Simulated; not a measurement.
Ligand exchange: Sn(CH3)3Cl + CHF2I → Sn(CH3)3I + CHClF2

Species: Sn(CH3)3Cl (trimethyltin chloride), singlet; CHF2I (difluoroiodomethane) `FC(F)I`, singlet; Sn(CH3)3I (iodotrimethylstannane), singlet; CHClF2 (difluorochloromethane) `FC(F)Cl`, singlet. The partners trade Cl for I: Sn–Cl and C–I bonds give way to Sn–I and C–Cl.

Shapes, held fixed at every level: PBE0-D4/def2-TZVP. Programs: an electronic-structure code. The zero-point and thermal change to 298 K, harmonic and unscaled (PBE0-D4/def2-TZVP), is +1.6 kJ/mol.

```
                level                    kind  ΔH(298 K) (kJ/mol)  less CCSD(T)/def2-TZVPP
    PBE-D4/def2-TZVPP                     GGA               -17.9                     +3.1
   PBE0-D4/def2-TZVPP           global hybrid               -24.6                     -3.6
r2SCAN0-D4/def2-TZVPP           global hybrid               -25.4                     -4.4
   wB97X-V/def2-TZVPP  range-separated hybrid               -22.1                     -1.1
         MP2/def2-SVP     perturbation theory               -40.6                    -19.6
       MP2/def2-TZVPP     perturbation theory               -26.0                     -5.0
      CCSD/def2-TZVPP   coupled cluster or CI               -22.0                     -1.0
   CCSD(T)/def2-TZVPP   coupled cluster or CI               -21.0                      0.0
```

The highest level, CCSD(T)/def2-TZVPP, gives ΔH(298 K) = -21.0 kJ/mol; the levels span -40.6 to -17.9. The column of differences is taken from that level and isn't an error. No measured value is set beside it here. For atoms past krypton def2 sets carry core potentials with scalar relativity. Outer-core shells of I, Sn are correlated, in sets that cover them unevenly.

Cost: 28 timed runs behind this (inputs of 5 to 14 atoms) needed 0.95 s to 4.2 min of wall time each (median 8 s), on 2 threads of AMD EPYC 7R13 (where recorded), plus one NVIDIA H100 GPU for 14 of the runs. Some hosts and some GPUs were shared with other jobs. The program was a development build.
